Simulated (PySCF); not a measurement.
Compound: C₇H₉PS.
SMILES with atom numbers: `[CH:1]#[C:2][CH2:3][P:4]1(=[S:5])[CH2:6][CH:7]=[CH:8][CH2:9]1` (hydrogens: H10 on C1; H11, H12 on C3; H13, H14 on C6; H15 on C7; H16 on C8; H17, H18 on C9)

Level: PBE0/pcSseg-1 and PBE0/def2-SVPD in PySCF, non-relativistic, on one gas-phase PBE0-D3(BJ)/def2-SVP geometry that isn't relaxed in the solvent. The solvent is an IEF-PCM continuum (Bondi radii, 1.10 Å for H, scaled by 1.2). Only the electrostatic response of the medium enters.

Gas phase at PBE0/pcSseg-1: HOMO -6.54 eV, LUMO -0.03 eV, dipole 4.35 D.

Question: What does the continuum do to the energy, the frontier levels and the dipole at PBE0/pcSseg-1 in chloroform and methanol?

Answer: 
| solvent | ε | E(solvent) − E(gas) (kcal/mol) | polarisation term (kcal/mol) | distortion of the solute (kcal/mol) | HOMO (eV) | LUMO (eV) | dipole (D) |
| --- | --- | --- | --- | --- | --- | --- | --- |
| chloroform | 4.711 | -6.91 | -7.89 | 0.98 | -6.80 | 0.15 | 5.52 |
| methanol | 32.61 | -9.49 | -11.34 | 1.85 | -6.91 | 0.16 | 5.95 |

The first energy column is the sum of the next two and covers electrostatics alone. From chloroform to methanol the lowering changes by a factor 1.37, Onsager's factor (ε − 1)/(2ε + 1) by 1.34 and ε itself by 6.9.

Question: Which radius a makes the point-dipole formula ΔE = −[(ε − 1)/(2ε + 1)]·μ²/a³ give the value in methanol, with the gas-phase dipole?

Answer: μ = 1.713 au and |ΔE| = 0.01512 Eh give a = 2.39 Å; the farthest nucleus lies 3.68 Å from the centroid of the nuclei, so such a sphere wouldn't even hold the nuclei. The formula assumes a rigid point dipole at the centre of a sphere.

Question: Which Mulliken charges (PBE0/pcSseg-1) respond most in chloroform (means over atoms taken as equivalent)?

Answer: 
| atoms | environment | gas (e) | solvent (e) | change |
| --- | --- | --- | --- | --- |
| S5 | sulfur bonded to P | -0.354 | -0.459 | -0.105 |
| P4 | phosphorus bonded to 3 C and S | +0.415 | +0.456 | +0.041 |
| H10 | alkyne hydrogen | +0.071 | +0.087 | +0.016 |
| C2 | alkyne carbon | +0.131 | +0.117 | -0.014 |
| H13/H17 | methylene hydrogen | +0.179 | +0.191 | +0.012 |
| H15/H16 | vinylic hydrogen | +0.114 | +0.126 | +0.012 |
| H11/H12 | methylene hydrogen | +0.200 | +0.212 | +0.012 |
| C1 | terminal alkyne carbon | -0.348 | -0.359 | -0.011 |

Question: Which Mayer bond orders change most in chloroform?

Answer: 
```csv
bond,length (Å),gas,solvent,change
P4–S5,1.943,1.765,1.664,-0.101
C1–C2,1.212,2.553,2.524,-0.029
C2–C3,1.447,1.063,1.080,+0.017
C3–P4,1.853,0.880,0.897,+0.017
P4–C6,1.850,0.879,0.894,+0.015
C9–P4,1.850,0.879,0.894,+0.015
C3–H11,1.102,0.903,0.894,-0.009
C3–H12,1.102,0.903,0.895,-0.008
```

Gas phase at PBE0/def2-SVPD: HOMO -6.55 eV, LUMO -0.12 eV, dipole 4.47 D.

Question: What does the continuum do to the energy, the frontier levels and the dipole at PBE0/def2-SVPD in chloroform?

Answer: 
| solvent | ε | E(solvent) − E(gas) (kcal/mol) | polarisation term (kcal/mol) | distortion of the solute (kcal/mol) | HOMO (eV) | LUMO (eV) | dipole (D) |
| --- | --- | --- | --- | --- | --- | --- | --- |
| chloroform | 4.711 | -7.09 | -8.17 | 1.08 | -6.82 | 0.06 | 5.72 |

The atom shares or the degeneracy of the LUMO differ from the gas phase in chloroform, so that column needn't follow one orbital.

Question: How does the static polarisability (PBE0/def2-SVPD, frozen core, with the continuum's full static response) change?

Answer: 
```tsv
medium	isotropic (au)	principal values (au)	⟨r²⟩ of the electrons (bohr²)
gas	123.5	106.5, 112.0, 151.9	1555.7
chloroform	159.4	141.1, 141.1, 196.0	1556.3
```

The isotropic value in chloroform is 1.29 times the gas-phase one; no cavity-field correction is applied. ⟨r²⟩ is taken about the centre of nuclear charge.

Wall times with 18 atoms in the input: PBE0/pcSseg-1 NMR shielding (3 runs), 38 to 49 s each; TDDFT PBE0/def2-SVPD (2 runs), 60 s to 4.7 min each. They ran on one thread of Arm Neoverse V1. The times give a sense of scale, and aren't a controlled comparison. The hosts were shared, so the times are rough.
